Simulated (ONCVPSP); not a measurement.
# mendelevium (Md), ONCV: configuration errors across variants

mendelevium (Md), optimised norm-conserving Vanderbilt (ONCV), made with ONCVPSP 4.0.1 (PBE, scalar-relativistic). Core [Xe] 4f14 5d10, reference 5f13 6s2 6p6 7s2. Waves: 6s+7s: rc 1.90 bohr, ncon 4, nbas 7, qcut 6.4 1/bohr, 3 projectors, debl 3.1 Ha; 6p: rc 1.50 bohr, ncon 4, nbas 8, qcut 5.3 1/bohr, 2 projectors, debl 4 Ha; d scattering state at 0.02 Ha: rc 1.80 bohr, ncon 4, nbas 9, qcut 4.6 1/bohr, 3 projectors, debl 3.5 Ha; 5f: rc 1.05 bohr, ncon 4, nbas 8, qcut 9.4 1/bohr, 2 projectors, debl 1.3 Ha. Local part: polynomial inside 1.00 bohr (lpopt 4, dvloc0 1 Ha). Core correction: Teter function, fcfact 3, rcfact 1.15.

In the d channel the program set the typed energies aside and used 0.050, 3.550, 7.050 Ha.

All-electron excitation energies from the reference (eV): (1) 5f13 6s2 6p6 7s1 6.809; (2) 5f13 6s2 6p6 7s0 19.594; (3) 5f12 6s2 6p6 7s0 47.549; (4) 5f13 6s2 6p6 7s0 7p1 11.429.

2 further variants failed, have other tests or too few solved ones, and are left out.

A true bound ghost makes a file unfit for plane-wave use even where its test errors are small: the radial tests pick states by their node count and pass the ghost by.

Errors AE − PS in meV (a dash: test not solved or not reliable):

| change | (1) | (2) | (3) | (4) | bound ghosts | GHOST(+) flags above zero |
| --- | --- | --- | --- | --- | --- | --- |
| base | -5.0 | -13 | +12 | -6.8 | none | s, p, d, f |
| s: rc 1.62 | -5.0 | -13 | +17 | -6.7 | s | p, d, f |
| s: rc 1.82 | -5.0 | -13 | +13 | -6.8 | none | s, p, d, f |
| s: rc 2 | -5.0 | -13 | +11 | -6.9 | none | s, p, d, f |
| s: rc 2.08 | -5.0 | -13 | +9.7 | -7.0 | none | s, p, d, f |
| s: rc 2.32 | -5.0 | -13 | +8.1 | -7.3 | none | s, p, d, f |
| s: rc 2.6 | -5.1 | -13 | +6.6 | -7.7 | none | s, p, d, f |
| s: rc 2.78 | -5.1 | -14 | +7.3 | -8.1 | none | s, p, d, f |

**Question.** Give the same row for: s: rc 2.4.

**Answer.** -5.0, -13, +7.8, -7.5; bound ghosts: none; GHOST(+) flags above zero: s, p, d, f.

Cost: 9 timed runs behind this took 6.2 to 8.1 s of wall time each (median 6.6 s), on one thread (processor not recorded).
